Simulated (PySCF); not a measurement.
Orbital gap (eV) of eight silicon and germanium compounds: PBE beside HF, computed with PySCF for isolated molecules in the bases named; differences from unrounded values. The eight are the first of their class met in an unordered collection, after screening for sound electronic states; none was chosen by its value. Each molecule has one DFT geometry for both levels.

| molecule | basis | HF | PBE | difference |
|---|---|---|---|---|
| CH7FN2Si, SMILES CN[Si@H](N)F | def2-TZVP | 14.20 | 5.90 | -8.30 |
| F₂GeH₃NO, SMILES [NH2][Ge]([OH])([F])[F] | def2-TZVP | 15.26 | 5.47 | -9.78 |
| C₄H₇ClSi, SMILES C([SiH2]C)=C=CCl | def2-TZVP | 12.37 | 3.87 | -8.50 |
| Si(Cl)2(GeH3)(OH) (Cl2GeH4OSi), SMILES O[Si](Cl)(Cl)[GeH3] | def2-TZVP | 14.36 | 6.30 | -8.06 |
| C4H5NSi, SMILES C(#N)C1=CC[SiH2]1 | def2-TZVP | 12.55 | 4.35 | -8.20 |
| H8N2OSi2, SMILES N([SiH2]N)[SiH2]O | def2-TZVP | 13.72 | 5.42 | -8.30 |
| CH5FO2Si2, SMILES F[Si@@]1(O)CO[SiH2]1 | def2-TZVP | 13.01 | 5.10 | -7.91 |
| 2-(disilanyl)ethanol (C2H10OSi2), SMILES OCC[SiH2][SiH3] | def2-TZVP | 13.74 | 5.52 | -8.22 |

PBE lies below HF in 8 and above it in 0 of the eight; the mean signed difference is -8.41 and the largest -9.78 eV.
